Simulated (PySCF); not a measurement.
## Telling isomers of C4HF5 apart by NMR

No solvent, one conformer, averaged over atoms made equivalent by symmetry, fast rotation or ring inversion, no relativistic terms. Shieldings: GIAO PBE0/pcSseg-1; geometry from GFN2-xTB; couplings computed with B3LYP/pcJ-1 (spin–dipole term left out of most H,H and C,H couplings); PySCF 2.14.

δ = σ(ref) − σ, references computed at the same level: ¹H and ¹³C vs TMS. Multiplet labels drop J under 1 Hz and among equivalent protons, and merge close values. Unscaled 3J(H,H) run several per cent high. Splittings of carbon signals by F and P are missing where no couplings were computed. Where no couplings were computed, multiplicities follow the n + 1 count of equivalent neighbours, and m marks all less simple cases (inequivalent or close neighbours, rings, F or P nearby). One-bond C–F couplings are unscaled and too large by tens of Hz. Shifts are as computed. Against solution values, carbons near 30 ppm lie about +3 ppm off and those near 130 ppm about +5 ppm. Of 1309 compounds with measured shifts, 239 miss one by over three times the rms of a fit or turn the order of signals round; such compounds aren't used in these exercises.

(1) Tabulate the signals of `C#CC(F)(F)C(F)(F)F`, `F/C=C(/F)C(F)=C(F)F`, `FC1=C(F)C(F)(F)[C@@H]1F`, `FC1=C[C@@]1(F)C(F)(F)F`, `FC(F)(F)C1=CC1(F)F` and their relative energies.

(2) What is the quickest way to tell F/C=C(/F)C(F)=C(F)F from FC1=C[C@@]1(F)C(F)(F)F?

(3) What is the quickest way to tell C#CC(F)(F)C(F)(F)F from F/C=C(/F)C(F)=C(F)F?

(4) What is the quickest way to tell F/C=C(/F)C(F)=C(F)F from FC1=C(F)C(F)(F)[C@@H]1F?

## Answers

(1) 
```json
{"SMILES": "C#CC(F)(F)C(F)(F)F", "carbon types": "3×C 1×CH", "δC": "128.4, 111.7, 89.6, 76.3", "δH": "2.47 (t, 1H)", "E rel. (kcal/mol)": "0.0"}
{"SMILES": "F/C=C(/F)C(F)=C(F)F", "carbon types": "3×C 1×CH", "δC": "167.8, 152.1, 151.3, 129.4", "δH": "7.57 (m, 1H)", "E rel. (kcal/mol)": "9.1"}
{"SMILES": "FC1=C(F)C(F)(F)[C@@H]1F", "carbon types": "3×C 1×CH", "δC": "150.0, 143.2, 121.9, 95.7", "δH": "5.65 (m, 1H)", "E rel. (kcal/mol)": "0.0"}
{"SMILES": "FC1=C[C@@]1(F)C(F)(F)F", "carbon types": "3×C 1×CH", "δC": "155.4, 130.1, 90.0, 80.2", "δH": "5.62 (m, 1H)", "E rel. (kcal/mol)": "9.8"}
{"SMILES": "FC(F)(F)C1=CC1(F)F", "carbon types": "3×C 1×CH", "δC": "142.1, 139.8, 127.8, 104.2", "δH": "8.12 (m, 1H)", "E rel. (kcal/mol)": "1.8"}
```

Energies are electronic energies at PBE0/pcSseg-1 on these geometries, without zero-point or thermal terms, each for the one conformer computed, which needn't be the lowest.

(2) Both give the same number of carbon signals, with the same numbers of each carbon type, so the positions decide. The first has an alkene CH at 151.3 ppm, the second an alkene CH at 90.0 ppm. Their most deshielded carbons lie at 167.8 and 155.4 ppm. In the proton spectra the most deshielded non-exchanging signals are 7.57 (m, 1H) and 5.62 (m, 1H).

(3) Both give the same number of carbon signals, with the same numbers of each carbon type, so the positions decide. The first has a terminal alkyne carbon (CH) at 89.6 ppm, the second an alkene CH at 151.3 ppm. Their most deshielded carbons lie at 128.4 and 167.8 ppm. In the proton spectra the most deshielded non-exchanging signals are 2.47 (t, J = 6.0 Hz, 1H) and 7.57 (m, 1H).

(4) Both give the same number of carbon signals, with the same numbers of each carbon type, so the positions decide. The first has an alkene CH at 151.3 ppm, the second an allylic sp3 CH bonded to F at 95.7 ppm. Their most deshielded carbons lie at 167.8 and 150.0 ppm. In the proton spectra the most deshielded non-exchanging signals are 7.57 (m, 1H) and 5.65 (m, 1H).

Wall time of the runs with 10 atoms in the input: PBE0/pcSseg-1 NMR shielding (5 runs), 14 to 19 s each; B3LYP/pcJ-1 indirect spin-spin coupling, 52 s. They ran on one thread of Arm Neoverse V1 or Arm Neoverse V2 (where recorded). This isn't a like-for-like benchmark. Some hosts were shared with other jobs.
